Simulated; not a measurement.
Isoelectronic series with 16 electrons, each ion in its NIST ground configuration. Method: scalar-relativistic Kohn-Sham, BLYP, spin-polarised, spherical densities, point nucleus; open shells are filled with parallel spins first (spin-orbit coupling, left out, can overturn this in heavy ions); computed with a radial shooting solver on a logarithmic mesh with Libxc functionals. Total energies (hartree) and orbital eigenvalues (hartree):

| ion | configuration | E (hartree) | 3p down | 3p up | 3s down | 3s up |
|---|---|---|---|---|---|---|
| S | [Ne] 3s2 3p4 | -399.25990 | -0.21808 | -0.27456 | -0.58977 | -0.65410 |
| Cr8+ | [Ne] 3s2 3p4 | -1028.55810 | -7.23468 | -7.40130 | -8.34967 | -8.52054 |
| Ge16+ | [Ne] 3s2 3p4 | -1967.56337 | -21.64678 | -21.91336 | -23.61934 | -23.88802 |
| Zr24+ | [Ne] 3s2 3p4 | -3224.98398 | -43.38261 | -43.74718 | -46.44552 | -46.81010 |
| Cd32+ | [Ne] 3s2 3p4 | -4813.42223 | -72.55331 | -73.01568 | -77.11500 | -77.57579 |
| Ba40+ | [Ne] 3s2 3p4 | -6749.7512 | -109.3318 | -109.8927 | -116.0521 | -116.6106 |
| Gd48+ | [Ne] 3s2 3p4 | -9056.1090 | -153.9419 | -154.6025 | -163.8370 | -164.4956 |
| Hf56+ | [Ne] 3s2 3p4 | -11761.4792 | -206.6583 | -207.4206 | -221.2511 | -222.0129 |
| Hg64+ | [Ne] 3s2 3p4 | -14904.2004 | -267.8101 | -268.6763 | -289.3524 | -290.2209 |
| Ra72+ | [Ne] 3s2 3p4 | -18536.1197 | -337.7852 | -338.7584 | -369.6018 | -370.5810 |
| Cm80+ | [Ne] 3s2 3p4 | -22729.9115 | -417.0360 | -418.1203 | -464.0849 | -465.1785 |

Timing: 11 timed runs behind this needed 0.13 to 0.16 s of wall time each (median 0.16 s), on one thread (processor not recorded).
